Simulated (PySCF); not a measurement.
A series of related molecules.

All values: PBE0/def2-SVPD (PySCF) at GFN2-xTB geometries, gas phase, one conformer each. Core orbitals are frozen in the response; Δα² is half the sum of the squared differences of the principal polarisabilities.

(1) Rank by HOMO–LUMO gap, highest first.
A. `S(CO[SiH3])C[SiH3]`
B. `[SiH3]CO[SiH2]O[SiH3]`
C. `O(C)[SiH2]SC[SiH3]`
D. `[SiH3]CS[SiH2]O[SiH3]`
E. `[SiH3]O[Si@@H]1[SiH2]CS1`

(2) Rank by HOMO energy, lowest first.
A. `[SiH3]O[Si@@H]1[SiH2]CS1`
B. `[SiH3]CO[SiH2]O[SiH3]`
C. `[SiH3]CSCO[SiH3]`
D. `[SiH3]CS[SiH2]O[SiH3]`

(3) Rank by polarisability anisotropy Δα, lowest first.
A. `[SiH3:1][CH2:2][S:3][CH2:4][O:5][SiH3:6]` with Si1–C2–S3–C4 -50°, C2–S3–C4–O5 74°, S3–C4–O5–Si6 77°
B. `[SiH3:1][CH2:2][S:3][SiH2:4][O:5][SiH3:6]` with Si1–C2–S3–Si4 77°, C2–S3–Si4–O5 33°, S3–Si4–O5–Si6 79°
C. `[SiH3:1][CH2:2][O:3][SiH2:4][O:5][SiH3:6]` with Si1–C2–O3–Si4 137°, C2–O3–Si4–O5 -42°, O3–Si4–O5–Si6 -7°
D. `[CH3:1][O:2][SiH2:3][S:4][CH2:5][SiH3:6]` with C1–O2–Si3–S4 -56°, O2–Si3–S4–C5 -48°, Si3–S4–C5–Si6 -93°

Results:

(1) B (7.80 eV), C (6.75 eV), A (6.61 eV), D (6.22 eV), E (6.08 eV).

(2) B (-7.88 eV), A (-6.94 eV), D (-6.76 eV), C (-6.58 eV).

(3) C (2.43 Å³), B (3.23 Å³), A (3.57 Å³), D (4.00 Å³).

All values together:

| SMILES | change | formula | μ (D) | HOMO (eV) | LUMO (eV) | α (Å³) | Δα (Å³) | electrons | α per electron (Å³) |
| --- | --- | --- | --- | --- | --- | --- | --- | --- | --- |
| [SiH3]CS[SiH2]O[SiH3] | parent | CH10OSSi3 | 1.53 | -6.76 | -0.53 | 16.83 | 3.23 | 82 | 0.205 |
| [SiH3]O[Si@@H]1[SiH2]CS1 | ring closed by a new Si-Si bond | CH8OSSi3 | 1.67 | -6.94 | -0.86 | 16.63 | 3.48 | 80 | 0.208 |
| [SiH3]CSCO[SiH3] | Si replaced by C | C2H10OSSi2 | 0.63 | -6.58 | 0.03 | 15.13 | 3.57 | 74 | 0.204 |
| CO[SiH2]SC[SiH3] | Si replaced by C | C2H10OSSi2 | 1.52 | -6.83 | -0.08 | 15.22 | 4.00 | 74 | 0.206 |
| [SiH3]CO[SiH2]O[SiH3] | S replaced by O | CH10O2Si3 | 1.00 | -7.88 | -0.08 | 14.20 | 2.43 | 74 | 0.192 |

Conformers: `[SiH3:1][CH2:2][S:3][SiH2:4][O:5][SiH3:6]` with Si1–C2–S3–Si4 77°, C2–S3–Si4–O5 33°, S3–Si4–O5–Si6 79°; `[SiH3:1][O:2][Si@@H:3]1[SiH2:4][CH2:5][S:6]1` with Si1–O2–Si3–Si4 63°; `[SiH3:1][CH2:2][S:3][CH2:4][O:5][SiH3:6]` with Si1–C2–S3–C4 -50°, C2–S3–C4–O5 74°, S3–C4–O5–Si6 77°; `[CH3:1][O:2][SiH2:3][S:4][CH2:5][SiH3:6]` with C1–O2–Si3–S4 -56°, O2–Si3–S4–C5 -48°, Si3–S4–C5–Si6 -93°; `[SiH3:1][CH2:2][O:3][SiH2:4][O:5][SiH3:6]` with Si1–C2–O3–Si4 137°, C2–O3–Si4–O5 -42°, O3–Si4–O5–Si6 -7°.

Give the shifts from the parent, `[SiH3]CS[SiH2]O[SiH3]`.

```json
{"SMILES": "[SiH3]O[Si@@H]1[SiH2]CS1", "change in μ (D)": "+0.14", "change in HOMO (eV)": "-0.18", "change in LUMO (eV)": "-0.33", "change in mean α (Å³)": "-0.20"}
{"SMILES": "[SiH3]CSCO[SiH3]", "change in μ (D)": "-0.90", "change in HOMO (eV)": "+0.18", "change in LUMO (eV)": "+0.56", "change in mean α (Å³)": "-1.70"}
{"SMILES": "CO[SiH2]SC[SiH3]", "change in μ (D)": "-0.01", "change in HOMO (eV)": "-0.07", "change in LUMO (eV)": "+0.45", "change in mean α (Å³)": "-1.61"}
{"SMILES": "[SiH3]CO[SiH2]O[SiH3]", "change in μ (D)": "-0.53", "change in HOMO (eV)": "-1.12", "change in LUMO (eV)": "+0.45", "change in mean α (Å³)": "-2.63"}
```

Timing: 5 timed runs behind this (TDDFT PBE0/def2-SVPD; inputs of 14 to 16 atoms) needed 35 to 50 s of wall time each (median 43 s), on one thread of Arm Neoverse V1. The hosts were shared, so the times are rough.
